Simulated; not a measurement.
`CCCBS` + `NC[S][AlH2]` → `[AlH2][S]BS` + `CCCCN`  (formal exchange of groups at a B–C bond)

Calculated with an electronic-structure code (gas phase, PBE0-D4/def2-TZVP geometries, no zero-point term in ΔE). CBS: MP2 limit from def2 TZ/QZ plus the TZ coupled-cluster correction, frozen cores. Functionals use def2-TZVPP. B3LYP here is the variant with VWN-RPA as its local correlation; programs differ in this. One conformer a species, not always the lowest.

| level | ΔE (kJ/mol) | difference from CCSD(T)/CBS |
| --- | --- | --- |
| PBE-D4 | -72.7 | 4.5 |
| r2SCAN-D4 | -75.4 | 1.8 |
| PBE0-D4 | -76.0 | 1.2 |
| B3LYP-D4 | -73.9 | 3.3 |
| ωB97X-V | -75.0 | 2.2 |
| ωB97M-V | -73.2 | 4.0 |
| B2PLYP | -76.7 | 0.5 |
| PBE | -72.1 | 5.1 |
| r2SCAN | -75.4 | 1.8 |
| PBE0 | -75.6 | 1.6 |
| B3LYP | -72.9 | 4.3 |
| HF/def2-TZVPP | -78.1 | -0.9 |
| MP2/def2-TZVPP | -82.8 | -5.6 |
| SCS-MP2/def2-TZVPP | -80.9 | -3.7 |
| CCSD/def2-TZVPP | -79.7 | -2.5 |
| CCSD(T)/def2-TZVPP | -80.0 | -2.8 |
| HF/def2-QZVPP | -77.3 | -0.1 |
| MP2/def2-QZVPP | -80.9 | -3.7 |
| SCS-MP2/def2-QZVPP | -79.2 | -2.0 |
| HF/CBS(def2) | -77.2 | 0.0 |
| MP2/CBS(def2) | -80.0 | -2.8 |
| CCSD/CBS(def2) | -76.9 | 0.3 |
| CCSD(T)/CBS | -77.2 | 0 |

Largest T1 diagnostic among the species: 0.014.

From PBE to PBE0 (25 % exact exchange), in def2-TZVPP and without D4, ΔE moves by −3.5 kJ/mol.

CCSD(T)/CBS has its own doubt, a few kJ/mol and more with outer-core shells, so smaller differences from it don't rank the levels.

Wall-clock times of runs on species here (8 to 16 atoms): PBE-D4/def2-TZVPP single point (4 runs), 1.8 to 4 s each; B3LYP-D4/def2-TZVPP single point (4 runs), 3.4 to 7 s each; MP2/def2-QZVPP single point (4 runs), 21 to 37 s each; CCSD(T)/def2-TZVPP single point (4 runs), 67 s to 4 min each. They ran on 2 to 4 threads of Arm Neoverse V1 or Intel Xeon 6975P-C. The hosts were shared, so the times are rough. The program was a development build.
